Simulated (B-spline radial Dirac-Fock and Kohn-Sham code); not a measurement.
Calculated with a radial atomic solver, using the independent-particle Dirac-Slater model, thresholds from Dirac-Fock. Kinetic energies are from the vacuum level. Open shells are spread statistically over j, without multiplet splitting. Without correlation, outer binding energies are uncertain by a few eV, most for open f shells.

Question: A free atom or ion in its tabulated ground configuration is ionised with 4000 eV photons and gives these photoelectron lines. Identify it and assign the lines.

```tsv
kinetic energy (eV)	relative cross section
1416.5	100.0
3496.1	7.7
3520.0	0.20
3521.3	0.39
```

Answer: P¹⁰⁺, [He] 2s2 2p1. Binding energies are hν less the kinetic energy: 1s 2583.5 eV, 2s 503.9 eV, 2p1/2 480.0 eV, 2p3/2 478.7 eV.

Question: A free atom or ion in its tabulated ground configuration is ionised with 1290 eV photons and gives these photoelectron lines. Identify it and assign the lines.

| kinetic energy (eV) | relative cross section |
| --- | --- |
| 218.8 | 68.4 |
| 242.7 | 100.0 |
| 930.4 | 3.3 |
| 1000.1 | 3.9 |
| 1024.6 | 8.3 |
| 1140.6 | 8.9 |
| 1144.9 | 12.9 |
| 1226.5 | 0.60 |
| 1247.4 | 0.57 |
| 1250.7 | 1.2 |
| 1270.5 | 0.80 |
| 1271.0 | 1.0 |

Answer: Pm²⁺, [Xe] 4f5. Binding energies are hν less the kinetic energy: 3d3/2 1071.2 eV, 3d5/2 1047.3 eV, 4s 359.6 eV, 4p1/2 289.9 eV, 4p3/2 265.4 eV, 4d3/2 149.4 eV, 4d5/2 145.1 eV, 5s 63.51 eV, 5p1/2 42.61 eV, 5p3/2 39.27 eV, 4f5/2 19.49 eV, 4f7/2 19.03 eV.

Question: A free atom or ion in its tabulated ground configuration is ionised with 7470 eV photons and gives these photoelectron lines. Identify it and assign the lines.

| kinetic energy (eV) | relative cross section |
| --- | --- |
| 2575.1 | 100.0 |
| 6623.1 | 7.4 |
| 6705.3 | 1.0 |
| 6710.4 | 1.9 |

Answer: Sc¹²⁺, [He] 2s2 2p5. Binding energies are hν less the kinetic energy: 1s 4894.9 eV, 2s 846.9 eV, 2p1/2 764.7 eV, 2p3/2 759.6 eV.

Question: A free atom or ion in its tabulated ground configuration is ionised with 2250 eV photons and gives these photoelectron lines. Identify it and assign the lines.

```
kinetic energy (eV)  relative cross section
              525.3                    30.1
              874.8                    43.7
              965.4                    66.3
             1426.4                    79.5
             1451.7                   100.0
             1612.1                     2.6
             1710.0                     2.1
             1852.1                     9.5
             1996.1                    10.7
             2017.1                    15.5
             2119.9                    0.61
             2153.9                    0.46
             2180.5                     1.7
             2183.6                    10.1
             2187.2                    12.5
             2215.9                    0.32
             2217.4                    0.44
```

Answer: Sg³⁺, [Rn] 5f14 6d3. Binding energies are hν less the kinetic energy: 4p3/2 1724.7 eV, 4d3/2 1375.2 eV, 4d5/2 1284.6 eV, 4f5/2 823.6 eV, 4f7/2 798.3 eV, 5s 637.9 eV, 5p1/2 540.0 eV, 5p3/2 397.9 eV, 5d3/2 253.9 eV, 5d5/2 232.9 eV, 6s 130.1 eV, 6p1/2 96.11 eV, 6p3/2 69.46 eV, 5f5/2 66.38 eV, 5f7/2 62.77 eV, 6d3/2 34.10 eV, 6d5/2 32.63 eV.

Cost: of two of the runs behind this, the shorter took 13 s of wall time and the longer 14 s, on one thread of Arm Neoverse N1. The hosts were shared with other jobs, which can slow a run.
